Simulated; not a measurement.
Np V, configuration [Rn] 5f3 (the NIST ground configuration).

Calculated with a radial shooting solver on a logarithmic mesh with Libxc functionals: Dirac Kohn-Sham, PBE, spin-unpolarised, spherical densities, finite nucleus; open shells are shared between the two j in proportion to 2j + 1; Fermi nuclear charge, rms radius 5.7436 fm.

Energy parts (hartree):
total: -28857.3789
kinetic: 35494.8593
electron-nucleus: -74482.4727
Hartree: 10617.0625
exchange-correlation: -486.8280

Orbitals (lengths in bohr, moments of r in powers of bohr; r(max) is where P^2 peaks):
orbital     occ.  eigenvalue (hartree)    r(max)      <r>  small-component weight
1s1/2          2             -4364.872  0.007972  0.01344                1.30e-01
2s1/2          2             -819.8167   0.04778  0.05562                3.08e-02
2p1/2          2             -791.7366   0.03397  0.04494                3.10e-02
2p3/2          4             -643.3231   0.04303  0.05531                2.61e-02
3s1/2          2             -208.8069    0.1349   0.1448                1.06e-02
3p1/2          2             -195.8348    0.1247   0.1359                1.06e-02
3p3/2          4             -161.5433    0.1427   0.1546                9.13e-03
3d3/2          4             -140.7529    0.1097   0.1332                9.02e-03
3d5/2          6             -133.8347    0.1144   0.1387                8.66e-03
4s1/2          2             -54.65274    0.3001   0.3146                3.86e-03
4p1/2          2             -48.74929    0.2958   0.3126                3.77e-03
4p3/2          4             -39.75955    0.3305   0.3493                3.21e-03
4d3/2          4             -30.29507    0.3181   0.3456                3.00e-03
4d5/2          6             -28.64641    0.3280   0.3565                2.86e-03
4f5/2          6             -16.20436    0.2784   0.3448                2.52e-03
4f7/2          8             -15.77059    0.2827   0.3501                2.47e-03
5s1/2          2             -13.34116    0.6219   0.6535                1.26e-03
5p1/2          2             -11.02276    0.6389   0.6785                1.16e-03
5p3/2          4              -8.86253    0.7106   0.7570                9.70e-04
5d3/2          4              -5.44475    0.7654   0.8435                7.77e-04
5d5/2          6              -5.12128    0.7887   0.8709                7.35e-04
6s1/2          2              -3.17712     1.311    1.413                3.21e-04
6p1/2          2              -2.47705     1.420    1.555                2.64e-04
6p3/2          4              -2.08606     1.597    1.750                2.11e-04
5f5/2    1.28571              -1.53784    0.9934    1.263                3.66e-04
5f7/2    1.71429              -1.49724     1.011    1.289                3.53e-04
6d3/2          0              -1.23915     2.002    2.267                1.25e-04
6d5/2          0              -1.19883     2.068    2.337                1.18e-04
7s1/2          0              -1.13390     2.851    3.001                8.31e-05

The highest occupied level is 5f7/2 at -40.742 eV. For comparison, the ionisation energy in NIST's Atomic Spectra Database is 48 eV (theoretical). In exact Kohn-Sham theory the highest level is minus the ionisation energy, but local and semilocal functionals leave it too shallow, through self-interaction and a potential that decays too fast; potentials with the right tail come closer. The electron density at the nucleus is 6.755e+06 e/bohr^3. Summed over all electrons, <r^2> = 47.17 bohr^2, which gives a Langevin (diamagnetic) susceptibility term of -37.4 x 10^-6 cm^3/mol.

Beside tabulated values, note that spin-unpolarised runs miss the spin-polarisation part of the exchange energy of open shells.

The run behind this needed 0.19 s on one thread (processor not recorded).
